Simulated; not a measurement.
Consider the ligand exchange at the Si–C bond: `N[CH]([SiH3])[SnH3]` + `[OH][Sc]([Cl])[Cl]` → `[SiH3][O][Sc]([Cl])[Cl]` + `N[CH2][SnH3]`.

Calculated with an electronic-structure code (gas phase, PBE0-D4/def2-TZVP geometries, no zero-point term in ΔE). CCSD(T)/CBS is the MP2 limit (def2-TZVPP, def2-QZVPP) plus CCSD(T) − MP2 in def2-TZVPP, frozen cores. DFT in def2-TZVPP. Elements past krypton have def2 core potentials. For Sc, Sn outer-core shells are correlated without core-valence functions, which leaves a few kJ/mol of doubt a bond. Scalar relativity is left out up to krypton. Each species was taken in one conformer, which may not be the lowest.

`N[CH]([SiH3])[SnH3]`:

```xyz
13

N     0.243   -0.120    1.696
C     0.521   -0.181    0.254
Si   -0.418   -1.523   -0.665
Sn    0.183    1.808   -0.536
H     0.475   -0.997    2.148
H    -0.742    0.046    1.869
H     1.597   -0.331    0.116
H    -0.020   -1.608   -2.098
H    -0.184   -2.846   -0.015
H    -1.879   -1.234   -0.592
H    -1.326    2.335    0.073
H     0.131    1.794   -2.246
H     1.419    2.855   -0.003
```

`[OH][Sc]([Cl])[Cl]`:

Cartesian coordinates in Å:
```
O -0.584 1.202 0.218
Sc 0.205 -0.418 -0.076
Cl -0.866 -2.330 0.609
Cl 2.245 -0.501 -1.124
H -1.000 2.047 0.373
```

`[SiH3][O][Sc]([Cl])[Cl]`:

Cartesian coordinates in Å:
```
Si 0.021 -0.359 1.561
O -0.004 0.001 -0.042
Sc -0.027 0.420 -1.842
Cl -0.445 2.589 -2.455
Cl 0.368 -1.250 -3.360
H 1.183 0.312 2.199
H -1.235 0.117 2.195
H 0.139 -1.829 1.744
```

`N[CH2][SnH3]`:

Cartesian coordinates in Å:
```
N 0.207 0.851 1.337
C 0.736 -0.105 0.376
Sn -0.660 -0.323 -1.254
H -0.637 0.504 1.773
H 0.873 1.030 2.080
H 1.654 0.297 -0.059
H 0.976 -1.098 0.781
H -2.219 -0.571 -0.591
H -0.253 -1.671 -2.228
H -0.678 1.085 -2.216
```

CCSD(T)/CBS gives -114.6 kJ/mol.

Q: Another level gave -120.3 kJ/mol. Which?
A. BLYP-D4/def2-TZVPP
B. BHLYP/def2-TZVPP
C. SCS-MP2/def2-TZVPP
D. CCSD(T)/def2-TZVPP

A: C. SCS-MP2/def2-TZVPP -120.3, BLYP-D4 -109.3, CCSD(T)/def2-TZVPP -114.4, BHLYP -129.7 kJ/mol.

Largest T1 diagnostic among the species: 0.015.

In def2-TZVPP, CCSD(T) changes the Hartree–Fock value by +29.6 kJ/mol (the triples alone add +4.5 kJ/mol) and MP2 changes it by +30.3 kJ/mol. From PBE to PBE0 (25 % exact exchange), in def2-TZVPP and without D4, ΔE moves by −6.2 kJ/mol. The D4 term adds +7.5 kJ/mol with B3LYP and +4.0 kJ/mol with PBE0; it sums over pairs of atoms, weighted by their polarisabilities, and B3LYP, whose exchange is more repulsive, gets the larger term.

CCSD(T)/CBS has its own doubt, a few kJ/mol and more with outer-core shells, so smaller differences from it don't rank the levels.

B3LYP here is the variant with VWN-RPA as its local correlation; programs differ in this.

Wall-clock times of runs on species here (5 to 13 atoms): BLYP-D4/def2-TZVPP single point (4 runs), 0.75 to 4.2 s each; PBE0-D4/def2-TZVPP single point (4 runs), 0.85 to 5.5 s each; MP2/def2-QZVPP single point (4 runs), 3.2 to 32 s each; PBE0-D4/def2-TZVP relaxation (4 runs), 5.5 to 46 s each; PBE0-D4/def2-TZVP vibrational analysis (4 runs), 22 s to 3.7 min each; CCSD(T)/def2-TZVPP single point (4 runs), 16 s to 5.4 min each. They ran on 2 to 4 threads of Arm Neoverse V1 or Arm Neoverse V2 (where recorded). Some hosts were shared, and the program was a development build.
